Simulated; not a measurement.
`BN=CC` and `C/C=N/CF` differ in one atom or group.

PBE0-D4/def2-TZVP geometries, multiplicity 1. Each molecule was computed in one conformer, which needn't be the lowest.

```json
{"property": "LUMO energy (PBE0/def2-TZVPP) / eV", "`BN=CC`": "-0.46"}
{"property": "ideal-gas entropy at 298 K and 1 bar (rigid rotor, harmonic PBE0-D4/def2-TZVP) / J/(mol·K)", "`BN=CC`": "296"}
{"property": "LUMO energy (ωB97M-V/def2-TZVPP) / eV", "`BN=CC`": "1.73"}
{"property": "HOMO–LUMO gap (PBE0/def2-TZVPP) / eV", "`BN=CC`": "7.26"}
{"property": "size of the dipole moment (B3LYP/def2-TZVPP) / D", "`BN=CC`": "2.72"}
{"property": "HOMO energy (PBE0/def2-TZVPP) / eV", "`BN=CC`": "-7.71"}
```

Task: Give the same properties after the change, and the shifts. (An estimate is asked.)

Result: Computed: 
| property | `C/C=N/CF` | shift |
| --- | --- | --- |
| LUMO energy (PBE0/def2-TZVPP) / eV | -0.47 | -0.01 |
| ideal-gas entropy at 298 K and 1 bar (rigid rotor, harmonic PBE0-D4/def2-TZVP) / J/(mol·K) | 317 | 21 |
| LUMO energy (ωB97M-V/def2-TZVPP) / eV | 1.76 | 0.03 |
| HOMO–LUMO gap (PBE0/def2-TZVPP) / eV | 7.23 | -0.03 |
| size of the dipole moment (B3LYP/def2-TZVPP) / D | 3.24 | 0.52 |
| HOMO energy (PBE0/def2-TZVPP) / eV | -7.70 | 0.01 |

The zero-point energy changes by 25.5 kJ/mol with +3 modes. Dipoles are sizes alone; their direction can turn.

B3LYP here is the variant with VWN-RPA as its local correlation; programs differ in this.

Positive LUMOs are unbound, so they and the gaps depend on the basis.

Wall-clock times of runs on species here (10 to 11 atoms): PBE0-D4/def2-TZVPP single point (2 runs), 2 to 3.5 s each; B97M-V/def2-TZVPP single point (2 runs), 7.5 to 9 s each; wB97M-V/def2-TZVPP single point (2 runs), 9 to 12 s each; PBE0-D4/def2-TZVP relaxation (2 runs), 18 to 40 s each; PBE0-D4/def2-TZVP vibrational analysis (2 runs), 1.7 to 3.2 min each. They ran on 2 to 4 threads of Arm Neoverse V2 or Intel Xeon Platinum 8175M. The hosts were shared, and the program was a development build.
